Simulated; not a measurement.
Consider the ligand exchange at the Se–C bond: `C/N=C\[Se]C` + PH₃ → `C[Se]P` + `C=NC`.

Program: an electronic-structure code. Geometries: PBE0-D4/def2-TZVP. ΔE: electronic, gas phase. CCSD(T)/CBS is the MP2 limit (def2-TZVPP, def2-QZVPP) plus CCSD(T) − MP2 in def2-TZVPP, frozen cores. This one scheme is used for every species. Functionals use def2-TZVPP. For Se outer-core shells are correlated without core-valence functions, which leaves a few kJ/mol of doubt a bond. Scalar relativity is left out up to krypton. Each species was taken in one conformer, which may not be the lowest.

```csv
level,ΔE (eV)
ωB97X-V,-0.34
B2PLYP,-0.31
HF/def2-TZVPP,-0.52
HF/def2-QZVPP,-0.53
```

(1) What does CCSD(T)/CBS give? (Estimate.)

Largest T1 diagnostic among the species: 0.013.

Answers

(1) The program gave: -0.33 eV. The listed levels differ from it by -0.01, 0.02, -0.19, -0.20 eV.

From PBE to PBE0 (25 % exact exchange), in def2-TZVPP and without D4, ΔE moves by −0.07 eV. In def2-TZVPP, CCSD(T) changes the Hartree–Fock value by +0.24 eV (the triples alone add +0.04 eV) and MP2 changes it by +0.27 eV.

CCSD(T)/CBS has its own doubt, a few kJ/mol and more with outer-core shells, so smaller differences from it don't rank the levels.

Wall-clock times of runs on species here (4 to 12 atoms): PBE0-D4/def2-TZVPP single point (4 runs), 0.65 to 3.8 s each on 2 to 4 threads; PBE0-D4/def2-TZVP vibrational analysis (3 runs), 8.5 s to 2.2 min each on 2 threads. They ran on AMD EPYC 9R45 or Arm Neoverse V1 (where recorded). Some hosts were shared with other jobs. The program was a development build.
